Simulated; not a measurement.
Es+, configuration [Rn] 5f11 7s1. Calculated with a radial shooting solver on a logarithmic mesh with Libxc functionals: scalar-relativistic Kohn-Sham, PBE, spin-unpolarised, spherical densities, finite nucleus; Fermi nuclear charge, rms radius 5.85 fm (estimated from 0.836 A^(1/3) + 0.57 fm).

Unscreened Slater integrals over Kohn-Sham orbitals (cm^-1). Empty in this configuration: 6d.

F0(7s,7s): 55875
F0(7s,5f): 70827
G3(7s,5f): 3990.5
F0(7s,6p): 68631
G1(7s,6p): 7196.6
F0(7s,6s): 70286
G0(7s,6s): 2573.0
F0(7s,6d): 59522
G2(7s,6d): 25566
F0(5f,5f): 175190
F2(5f,5f): 85413
F4(5f,5f): 55355
F6(5f,5f): 40511
F0(5f,6p): 137490
F2(5f,6p): 59517
G2(5f,6p): 39227
G4(5f,6p): 28672
F0(5f,6s): 161630
G3(5f,6s): 49971
F0(5f,6d): 84892
F2(5f,6d): 23286
F4(5f,6d): 11638
G1(5f,6d): 13147
G3(5f,6d): 9417.8
G5(5f,6d): 6965.7
F0(6p,6p): 121420
F2(6p,6p): 66054
F0(6p,6s): 134310
G1(6p,6s): 81262
F0(6p,6d): 81452
F2(6p,6d): 34076
G1(6p,6d): 34745
G3(6p,6d): 21420
F0(6s,6s): 154440
F0(6s,6d): 84461
G2(6s,6d): 14699
F0(6d,6d): 65683
F2(6d,6d): 33067
F4(6d,6d): 21349

Derived for the open shells (J is the average intra-shell exchange parameter used in DFT+U). 5f: F4/F2 = 0.648, F6/F2 = 0.474, J = (286 F2 + 195 F4 + 250 F6)/6435 = 7047 cm^-1.

Time and hardware: the run behind this took 0.21 s of wall time on one thread (processor not recorded).
